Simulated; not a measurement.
Computed with an electronic-structure code on PBE0-D4/def2-TZVP structures; ΔE is electronic, products minus reactants. CCSD(T)/CBS is the MP2 limit (def2-TZVPP, def2-QZVPP) plus CCSD(T) − MP2 in def2-TZVPP, frozen cores. Functionals use def2-TZVPP. B3LYP here is the variant with VWN-RPA as its local correlation; programs differ in this. One conformer a species, not always the lowest. Close contacts that the SMILES don't draw, and that count in the energies: Si···O 2.08 Å in `[OH][Al-]([OH])([OH])[OH+][SiH3]`.

Reaction (adduct formation): `[OH][Al]([OH])[OH]` + `O[SiH3]` → `[OH][Al-]([OH])([OH])[OH+][SiH3]`

`[OH][Al]([OH])[OH]`:

Z-matrix (Å, degrees):
```
Al
O 1 1.689
O 1 1.689 2 120.0
O 1 1.689 2 120.0 3 -180.0
H 2 0.955 1 122.4 3 0.0
H 3 0.956 1 122.5 2 -180.0
H 4 0.956 1 122.4 2 0.0
```

`O[SiH3]`:

```xyz
6

O    -0.407   -0.380    1.154
Si    0.206    0.228   -0.249
H    -1.005   -1.126    1.095
H     0.997   -0.792   -0.991
H     1.081    1.355    0.145
H    -0.872    0.716   -1.154
```

`[OH][Al-]([OH])([OH])[OH+][SiH3]`:

```xyz
13

O     0.843   -0.882   -0.452
Al    0.343    0.816   -0.646
O    -0.602    1.267   -1.989
O     1.556    1.831   -0.009
O    -0.905    0.221    0.597
Si   -0.556   -1.461    0.970
H     1.748   -1.119   -0.248
H    -0.268    1.749   -2.741
H     1.606    2.766   -0.194
H    -1.728    0.584    0.927
H    -0.971   -2.478   -0.020
H     0.615   -1.766    1.827
H    -1.681   -1.526    1.977
```

CCSD(T)/CBS gives -96.3 kJ/mol.

Task: Another level gave -89.1 kJ/mol. Which?
A. BHLYP/def2-TZVPP
B. r2SCANh-D4/def2-TZVPP
C. ωB97X-V/def2-TZVPP
D. B3LYP-D4/def2-TZVPP

Result: D. B3LYP-D4 -89.1, r2SCANh-D4 -103.4, ωB97X-V -96.8, BHLYP -82.2 kJ/mol.

Largest T1 diagnostic among the species: 0.012.

From BLYP to BHLYP (50 % exact exchange), in def2-TZVPP and without D4, ΔE moves by −27.3 kJ/mol. In def2-TZVPP, CCSD(T) changes the Hartree–Fock value by −35.0 kJ/mol (the triples alone add −4.5 kJ/mol) and MP2 changes it by −34.0 kJ/mol.

CCSD(T)/CBS has its own doubt, a few kJ/mol and more with outer-core shells, so smaller differences from it don't rank the levels.

Wall times of runs on species here (6 to 13 atoms): B3LYP-D4/def2-TZVPP single point (3 runs), 1.2 to 7 s each; PBE0-D4/def2-TZVPP single point (3 runs), 1 to 4.5 s each; wB97X-V/def2-TZVPP single point (3 runs), 3 to 10 s each; MP2/def2-QZVPP single point (3 runs), 4.3 to 33 s each; CCSD(T)/def2-TZVPP single point (3 runs), 5.5 s to 16 min each; PBE0-D4/def2-TZVP vibrational analysis (3 runs), 22 s to 3.7 min each. They ran on 2 to 4 threads of Arm Neoverse V2 or Intel Xeon Platinum 8375C (where recorded). Some hosts were shared, so the times are rough. The program was a development build.
